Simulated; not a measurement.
input.yaml

```yaml
crystal:
  periodic: [false, false, false]
  atoms:
    - { symbol: Ga, position_ang: [-1.117201, -0.319086, -0.683359] }
    - { symbol: Cl, position_ang: [0.334934, 0.84274, -2.366346] }
    - { symbol: H, position_ang: [-1.111104, -1.811331, -1.112447] }
    - { symbol: H, position_ang: [-2.287793, 0.66814, -0.430252] }
    - { symbol: H, position_ang: [0.554489, 0.538034, -0.88496] }
    - { symbol: Si, position_ang: [0.718684, 0.032731, 1.027839] }
    - { symbol: H, position_ang: [1.949525, -0.800286, 0.887569] }
    - { symbol: H, position_ang: [1.08781, 1.416887, 1.449334] }
    - { symbol: H, position_ang: [-0.129446, -0.567829, 2.112722] }
basis:
  gaussian: { orbitals: def2-SVP }
hamiltonian:
  xc: r2scan
md:
  timestep: 0.5
  n_steps: 200
  ensemble: nve
  temperature: 100.0
  initial_velocities: maxwell_boltzmann
  seed: 10812
```

Run as:

```bash
$ dft run input.yaml --threads 2 --pin off --max-ram 3072MiB --backend cpu --events-out ev --progress --plain --runs-dir out
```

Hardware: 2 threads of Arm Neoverse V2, with other jobs on the host.

**Question.** Roughly how long does this run take, and how much memory?

**Answer.** 10 min, with a peak of 0.17 GiB, for 201 ionic steps.
